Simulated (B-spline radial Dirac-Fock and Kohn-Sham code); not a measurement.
## Subshell cross sections of Th³⁺, photon energy 56.9 eV

System: thorium as Th³⁺, configuration [Rn] 5f1.

Input of the calculation (task.json; shells as n, l, electrons):

```json
{"items": [{
  "Z": 90,
  "q": 3,
  "cfg": [[1, 0, 2], [2, 0, 2], [2, 1, 6], [3, 0, 2], [3, 1, 6], [3, 2, 10], [4, 0, 2], [4, 1, 6], [4, 2, 10], [4, 3, 14], [5, 0, 2], [5, 1, 6], [5, 2, 10], [5, 3, 1], [6, 0, 2], [6, 1, 6]],
  "A": 232,
  "rrms": 5.7848,
  "do": ["binding", "quiet", "photo", "scan"],
  "hv": [21.22, 56.9, 178.0, 400, 512.0, 1253.6, 2000, 2750.0, 3830.0, 5414.7, 11700.0, 12000, 17000.0, 40000, 59200.0, 59318.2]
}]}
```

Run with: `python xray_run.py task.json out`

The computed values come from an atomic code on a B-spline grid: a relativistic central-field model (Hartree-Slater potential of the initial state, Latter tail, multipole expansion of the photon field, Dirac-Fock thresholds). The asymmetry parameter β is from the dipole term alone. Kinetic energies are from the vacuum level. Open shells are spread statistically over j, without multiplet splitting.

The last column is dσ/dΩ = σ/(4π) · [1 − (β/2) P₂(cos θ)] at θ = 90° from the beam of unpolarised light.

```
subshell  electrons  binding (eV)  kinetic (eV)  σ (kb)     β  dσ/dΩ (kb/sr)
   5f5/2       0.43         26.84         30.06    1010  0.48           90.0
   5f7/2       0.57         26.35         30.55    1320  0.47            117
   6p1/2          2         53.46          3.44    1400  1.97            166
   6p3/2          4         45.31         11.59    1160  1.52            128
```

Branching ratios of the spin-orbit partners (statistical value in brackets): 5f 1.30 (1.33), 6p 0.83 (2.00).

At such low photon energies correlation between channels can change these cross sections by tens of per cent.
